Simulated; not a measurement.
AlCl2(OH) (AlCl2OH). Charge 0, multiplicity 1. Geometry relaxed at PBE0-D4/def2-TZVP.

```tsv
atom	x (Å)	y (Å)	z (Å)
Al1	-0.060	0.278	-0.267
Cl2	0.962	1.441	-1.641
Cl3	-2.120	0.481	-0.063
O4	0.811	-0.815	0.659
H5	0.407	-1.385	1.312
```

(1) Estimate the harmonic wavenumbers at RKS PBE0-D4/def2-TZVP (unscaled). Is this a minimum?

Results:

(1) 150, 194, 230, 358, 438, 589, 669, 912, 3958 cm⁻¹. Yes, no mode is imaginary beyond noise. Zero-point energy 44.9 kJ/mol. It took 43 s on 4 threads of Intel Xeon Platinum 8375C on a shared host.
